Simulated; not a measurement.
Reactions of CH$_{7}$BOSi, SMILES `B[SiH2]OC`.

Program: an electronic-structure code. Geometries: PBE0-D4/def2-TZVP. ΔE: electronic, gas phase. CCSD(T)/CBS adds triple-zeta CCSD(T) − MP2 to the extrapolated MP2 energy (def2 sets, frozen cores). This one scheme is used for every species. Functionals use def2-TZVPP. For Br, Ge, Se outer-core shells are correlated without core-valence functions, which leaves a few kJ/mol of doubt a bond. Scalar relativity is left out up to krypton. One conformer a species, not always the lowest. Close contacts that the SMILES don't draw, and that count in the energies: H···B 1.28 Å in `B[SiH2]CB[SiH3]`.

| reaction | PBE-D4 (kJ/mol) | CCSD/CBS(def2) (kJ/mol) |
| --- | --- | --- |
| `B[SiH2]OC` + `[SiH3]N[SiH2][SiH2]Cl` → `CO[SiH2][SiH2]Cl` + `B[SiH2]N[SiH3]` | 4 | 2 |
| `B[SiH2]OC` + `C=CN[SiH3]` → `BN([SiH3])C=C` + `CO[SiH3]` | -152 | -158 |
| `B[SiH2]OC` + `S[SiH2]Cl` → `CO[SiH2]S[SiH2]Cl` + BH₃ | -84 | -91 |
| `B[SiH2]OC` + `[NH2][AlH][Br]` → `B[SiH2]Br` + `C[O][AlH][NH2]` | 25 | 30 |
| `B[SiH2]OC` + `N[SiH2]F` → `CN[SiH2]F` + `B[SiH2]O` | -13 | -12 |
| `B[SiH2]OC` → `BC[SiH2]O` | -139 | -144 |
| `B[SiH2]OC` → `CB[SiH2]O` | -107 | -102 |
| `B[SiH2]OC` + `O=C[Se][GeH3]` → `B[Se]C=O` + `CO[SiH2][GeH3]` | -69 | -61 |
| `B[SiH2]OC` + `CB[SiH3]` → `B[SiH2]CB[SiH3]` + CH₃OH | -26 | 43 |
| `B[SiH2]OC` + `N[SiH2]F` → `B[SiH2]N[SiH2]F` + CH₃OH | 34 | 45 |

Task: Give the CCSD(T)/CBS values in the same order. (Best estimate.)

Result: Computed: 3, -162, -94, 29, -12, -146, -103, -64, 24, 41 kJ/mol.

Largest T1 diagnostic: 0.016, for `B[Se]C=O`.

Wall times of runs on species here (4 to 15 atoms): PBE-D4/def2-TZVPP single point (25 runs), 0.65 to 10 s each on 2 to 4 threads, plus one NVIDIA H100 GPU for 2 of the runs; PBE0-D4/def2-TZVP vibrational analysis (21 runs), 3.5 s to 4 min each on 2 to 4 threads, plus one NVIDIA H100 GPU for 2 of the runs. They ran on various AMD EPYC, Arm Neoverse and Intel Xeon processors (where recorded). Some hosts and some GPUs were shared, and the program was a development build.
